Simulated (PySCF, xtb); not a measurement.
Ga(F)2(OH)(NH3) (F₂GaH₄NO), SMILES N.[OH][Ga]([F])[F] (of its parts, which are bonded in the computed structure), neutral, multiplicity 1. Other conformers were not sampled.

Harmonic wavenumbers (cm⁻¹) from GFN2-xTB in xtb at its own minimum, in rising order: 51, 78, 107, 139, 141, 170, 186, 321, 437, 469, 476, 501, 560, 649, 1202, 1452, 1452, 3344, 3356, 3361, 3651.

### Question
What does PBE0-D3(BJ)/def2-SVP run with PySCF give at its own minimum? (Estimate from the structure and the level; the computed values follow.)

### Answer
87, 111, 134, 150, 195, 206, 215, 422, 644, 646, 657, 712, 728, 798, 1195, 1615, 1615, 3496, 3629, 3634, 3939. Paired by order, the mean absolute difference is 130 cm⁻¹ and the zero-point energies are 31.6 and 35.5 kcal/mol.
